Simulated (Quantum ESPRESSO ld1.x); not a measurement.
Species: Tm I. Configuration: [Xe] 4f13 6s2. All-electron calculation, non-relativistic Kohn-Sham, LDA (Slater exchange, Perdew-Wang correlation), spin-polarised, spherical densities, point nucleus; open shells are filled with parallel spins first; relativity is left out, which matters for an element this heavy. Program: ld1.x of Quantum ESPRESSO 7.5.

Normalised radial functions P(r) = r R(r), r in bohr:

```
   r/bohr * 4f down (the largest magnitude, 1.15, reaches the edge; | marks zero)
 0.001166 *
 0.001593 *
 0.002176 *
 0.002973 *
 0.004062 *
 0.005549 *
 0.007581 *
  0.01036 *
  0.01426 *
  0.01949 *
  0.02662 *
  0.03637 *
  0.04968 |*
  0.06787 | *
  0.09273 |   *
   0.1267 |         *
   0.1731 |                  *
   0.2383 |                                *
   0.3256 |                                              *
   0.4448 |                                                      *
   0.6077 |                                                    *
   0.8302 |                                          *
    1.134 |                            *
    1.549 |                 *
    2.117 |        *
    2.892 |   *
    3.982 | *
    5.441 *
    7.433 *
    10.15 *
    13.87 *
```

4f down: eigenvalue -7.303 eV, 0 radial nodes, <r> = 0.768 bohr, 90 % of the charge inside 1.33 bohr.

Time and hardware: the run behind this needed 0.65 s on one thread (processor not recorded).
